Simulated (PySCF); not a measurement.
## Ions at one geometry of [Hf(Cp)]3+

PySCF 2.14.0, RKS PBE0, Hf def2-SVP with ECP60, C def2-SVP, H def2-SVP; non-relativistic Hamiltonian with scalar-relativistic core potentials where named; density fitting; no spin-orbit coupling; singlets restricted, open shells unrestricted. The geometry is relaxed for charge +3, singlet, vacuum:

```xyz
11

Hf    0.0000    0.0000   -0.5850
C     1.2197    0.0000    1.4610
C     0.3769    1.1600    1.4610
C    -0.9868    0.7169    1.4610
C    -0.9868   -0.7169    1.4610
C     0.3769   -1.1600    1.4610
H     2.3250    0.0000    1.4733
H     0.7185    2.2112    1.4733
H    -1.8810    1.3666    1.4733
H    -1.8810   -1.3666    1.4733
H     0.7185   -2.2112    1.4733
```

Energies count from the relaxed state; an electron taken off or put on is at rest in vacuum. Charges and spins are Mulliken's.

```json
{"state": "charge +3, singlet, vacuum", "energy (eV)": "0.00", "spin squared": "0.00", "charge on Hf1 (e)": "1.89", "spin on Hf1 (e)": "0.00", "dipole about the centre of mass (D)": "1.86"}
{"state": "charge +2, doublet, vacuum", "energy (eV)": "-18.15", "spin squared": "0.75", "charge on Hf1 (e)": "1.48", "spin on Hf1 (e)": "1.00", "dipole about the centre of mass (D)": "1.11"}
```

Question: What does the state charge +4, doublet, vacuum give?

Answer: energy (eV) 26.48, spin squared 0.76, charge on Hf1 (e) 2.17, spin on Hf1 (e) 0.34, dipole about the centre of mass (D) 6.48.

With an electron taken off (doublet) the charges change, summed by element, by Hf +0.27 e, C +0.40 e, H +0.32 e. The vertical ionisation energy is 26.48 eV, against −ε(HOMO) = 24.27 eV of the relaxed state. The level lies 2.2 eV too high, as is usual for semilocal functionals and global hybrids, which keep a self-interaction error.

With an electron put on (doublet) the charges change, summed by element, by Hf -0.41 e, C -0.27 e, H -0.32 e. The vertical electron affinity is 18.15 eV, against −ε(LUMO) = 20.14 eV of the relaxed state.

Open shells may have lower solutions than those found.

Run times: 4 timed runs behind this (inputs of 11 atoms) took 8.3 to 63 s of wall time each, on 2 threads of Arm Neoverse V1. The hosts were shared, so the times are rough.
